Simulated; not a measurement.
Reaction (ligand exchange at a Ge–C bond): `[SiH3][C](=S)[GeH3]` + `CNC` → `C[N](C)[GeH3]` + `[SiH3]C=S`

Isolated molecules relaxed with PBE0-D4/def2-TZVP; ΔE leaves out vibrations. CBS: MP2 limit from def2 TZ/QZ plus the TZ coupled-cluster correction, frozen cores. DFT in def2-TZVPP. B3LYP here is the variant with VWN-RPA as its local correlation; programs differ in this. For Ge outer-core shells are correlated without core-valence functions, which leaves a few kJ/mol of doubt a bond. Scalar relativity is left out up to krypton.

**Question.** Is it downhill or uphill in electronic energy at CCSD(T)/CBS, and by how much? (An estimate is asked.)

**Answer.** Computed: Downhill: ΔE = -8.9 kJ/mol.

**Question.** What do these levels give: B3LYP-D4, HF/def2-TZVPP, CCSD(T)/def2-TZVPP, HF/def2-QZVPP, MP2/def2-QZVPP, SCS-MP2/def2-QZVPP? (Estimate.)

**Answer.** The calculation gave: B3LYP-D4 -9.0, HF/def2-TZVPP -17.6, CCSD(T)/def2-TZVPP -10.8, HF/def2-QZVPP -18.0, MP2/def2-QZVPP -9.2, SCS-MP2/def2-QZVPP -11.3 kJ/mol.

Largest T1 diagnostic among the species: 0.015.

In def2-TZVPP, CCSD(T) changes the Hartree–Fock value by +6.8 kJ/mol (the triples alone add +1.6 kJ/mol) and MP2 changes it by +7.4 kJ/mol.

Wall times of runs on species here (7 to 13 atoms): PBE0-D4/def2-TZVPP single point (4 runs), 1.8 to 4 s each; CCSD(T)/def2-TZVPP single point (4 runs), 22 s to 5 min each. They ran on 2 to 4 threads of Arm Neoverse V1 (where recorded). Some hosts were shared, so the times are rough. The program was a development build.
